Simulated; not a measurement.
The gradient vanishes at this geometry of H7Si3 (point group Cs).

```xyz
10

Si     1.9950     0.2073     0.2119
Si     0.0047     0.0836    -1.0012
Si    -2.0095    -0.0287     0.1730
H      2.3275    -1.0802     0.9058
H      1.8661     1.2803     1.2465
H      3.1280     0.5501    -0.7040
H      0.0740    -0.8953    -2.1379
H     -2.2063    -1.3511     0.8526
H     -3.1564     0.1904    -0.7629
H     -2.0231     1.0436     1.2160
```
Charge 0, spin multiplicity 2.

Problem. Is this stationary point a minimum or a saddle point for PBE/def2-TZVP, unrestricted? Give the evidence from the Hessian.

Solution. Minimum. Harmonic wavenumbers (cm⁻¹): 69, 72, 88, 286, 363, 415 (the lowest ones). At this point <S²> = 0.75.
